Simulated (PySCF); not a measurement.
Cards and structures have been mixed up. Pair them.

Structures:
1. `[H]/N=C(/C)CC(F)=C(F)F`
2. `[H][Ni-](<-[C-]#[O+])(<-[C-]#[O+])<-[C-]#[O+]`
3. `[O+]#[C-]->[Co]([I])(<-[C-]#[O+])(<-[C-]#[O+])<-[C-]#[O+]`
4. `[NH]=[W](=[NH])([Br])[Br]`
5. `OB(O)C1=CCC=C1`
6. `C1[C@@H]([CH2][GeH2][CH2]1)C#CC`

Card P (geometry PBE0-D3(BJ)/def2-SVP):
- Rotational constants A, B, C: 4.613, 1.401, 1.082 GHz
- Static isotropic polarisability (B3LYP/def2-SVPD): 79.3 au
- Lowest singlet excitation (TDDFT B3LYP/def2-SVPD): 4.65 eV (267 nm, f = 0.040)
- Largest of the computed one-bond spin–spin couplings (means over like bonds) (B3LYP/pcJ-1, spin–dipole term left out for some pairs): 13C–1H +180.3, 13C–1H +178.1, 13C–1H +174.0, 13C–1H +130.5 (×2), 13C–11B +96.8, 17O–1H -81.2 (×2), 13C–13C +70.9, 13C–13C +61.2 Hz
- Isotropic shieldings of nuclei other than C and H, by class (GIAO PBE0/pcSseg-1): 76 (1 B), 219 (2 O) ppm

Card Q (geometry PBE0-D3(BJ)/def2-SVP):
* Rotational constants A, B, C: 1.830, 0.676, 0.564 GHz
* Static isotropic polarisability (B3LYP/def2-SVPD): 101.9 au
* Lowest singlet excitation (TDDFT B3LYP/def2-SVPD): 3.92 eV (316 nm, f = 0.004)
* Strongest line among the 10 lowest singlet transitions (TDDFT B3LYP/def2-SVPD): S10 at 5.26 eV (235 nm, f = 0.057)
* HOMO energy (B3LYP/def2-SVPD): -7.90 eV

Card R (geometry PBE0-D3(BJ)/def2-SVP):
- Rotational constants A, B, C: 0.951, 0.490, 0.487 GHz
- Static isotropic polarisability (B3LYP/def2-SVPD): 124.9 au
- HOMO energy (B3LYP/def2-SVPD): -6.90 eV
- 13C chemical shifts (computed TMS as zero) by class (GIAO B3LYP/pcSseg-1 (pcSseg-2 on Co, def2-TZVP on I)): 220.4 (4 C) ppm
- Lowest singlet excitation (TDDFT B3LYP/def2-SVPD): 2.36 eV (525 nm, f = 0.000)
- Dipole moment (B3LYP/def2-SVPD): 2.36 D

Card S (geometry GFN2-xTB):
* Rotational constants A, B, C: 2.573, 1.074, 0.854 GHz
* Static isotropic polarisability (PBE0/def2-SVPD): 70.0 au
* Lowest singlet excitation (TDDFT PBE0/def2-SVPD): 5.08 eV (244 nm, f = 0.007)
* HOMO energy (PBE0/def2-SVPD): -7.22 eV
* 13C chemical shifts (computed TMS as zero) by class (GIAO PBE0/pcSseg-1): 176.6 (1 C), 168.0 (1 C), 138.3 (1 C), 44.2 (1 C), 30.4 (1 C) ppm
* Strongest line among the 6 lowest singlet transitions (TDDFT PBE0/def2-SVPD): S4 at 6.71 eV (185 nm, f = 0.091)

Card T (geometry PBE0-D3(BJ)/def2-SVP):
* Rotational constants A, B, C: 1.948, 1.927, 0.999 GHz
* 13C chemical shifts (computed TMS as zero) by class (GIAO B3LYP/pcSseg-1 (pcSseg-2 on Ni)): 229.5 (3 C) ppm
* Largest of the computed one-bond spin–spin couplings (means over like bonds) (PBE/pcJ-1 (pcSseg-1 on Ni)): 17O–13C +34.2 (×3) Hz
* HOMO energy (B3LYP/pcSseg-1 (pcSseg-2 on Ni)): -0.67 eV
* Point group: C3v

Card U (geometry PBE0-D3(BJ)/def2-SVP):
- Rotational constants A, B, C: 4.274, 0.570, 0.520 GHz
- Static isotropic polarisability (CAM-B3LYP/def2-SVPD): 113.3 au
- Dipole moment (CAM-B3LYP/def2-SVPD): 0.59 D
- Lowest singlet excitation (TDDFT CAM-B3LYP/def2-SVPD): 6.43 eV (193 nm, f = 0.001)
- Point group: C1
- HOMO energy (CAM-B3LYP/def2-SVPD): -8.38 eV

All species are isolated and taken at one optimised geometry (atoms past krypton carry core potentials, spin–orbit coupling is left out); the electronic structure was computed with PySCF and density fitting. NMR classes are plain means over equivalent atoms (diastereotopic ones count apart unless rotation or inversion swaps them), as if these changed places fast.

**Question.** Which card belongs to which structure?

**Answer.** P = 5, Q = 4, R = 3, S = 1, T = 2, U = 6. What ties each card to its structure:
- 1 (card S), C5H6F3N, monoisotopic mass 137.0 u, 9 heavy atoms: 5 C in 5 classes; the least shielded carbon (176.6 ppm) is an imine carbon; an asymmetric top with C = 0.854 GHz; polarisability 70.0 au for 70 electrons.
- 2 (card T), [C3HNiO3]-, monoisotopic mass 142.9 u, 7 heavy atoms: 3 C in 1 class; point group C3v; a HOMO at -0.67 eV for the only species of charge -1; an oblate symmetric top (constants that symmetry makes equal differ by optimisation noise) with C = 0.999 GHz.
- 3 (card R), C4CoIO4, monoisotopic mass 297.8 u, 10 heavy atoms: 4 C in 1 class; a nearly prolate symmetric top with C = 0.487 GHz, the lowest such constant on the cards; polarisability 124.9 au for 136 electrons; dipole 2.36 D.
- 4 (card Q), Br2H2N2W, monoisotopic mass 371.8 u, 5 heavy atoms: an asymmetric top with C = 0.564 GHz; polarisability 101.9 au for 160 electrons.
- 5 (card P), C5H7BO2, monoisotopic mass 110.1 u, 8 heavy atoms: an asymmetric top with C = 1.082 GHz, the highest such constant on the cards; polarisability 79.3 au for 58 electrons.
- 6 (card U), C7H12Ge, monoisotopic mass 170.0 u, 8 heavy atoms: an asymmetric top with C = 0.520 GHz; polarisability 113.3 au for 86 electrons; dipole 0.59 D.

Timing: 16 timed runs behind this (inputs of 7 to 20 atoms) took 18 s to 9.7 min of wall time each (median 2.2 min), on one thread of various Arm Neoverse and Intel Xeon processors. For example: B3LYP/pcSseg-1 Ni:pcSseg-2 NMR shielding (8 atoms), 18 s; PBE0/pcSseg-1 NMR shielding (2 runs, 15 atoms), 54 to 70 s each; B3LYP/pcJ-1 indirect spin-spin coupling (15 atoms), 2.1 min; PBE/pcJ-1 Ni:pcSseg-1 indirect spin-spin coupling (8 atoms), 2.3 min; PBE0-D3(BJ)/def2-SVP geometry optimisation (5 runs, 7 to 20 atoms), 58 s to 3.8 min each; TDDFT CAM-B3LYP/def2-SVPD (20 atoms), 9.7 min. This isn't a like-for-like benchmark. The hosts were shared, so the times are rough.
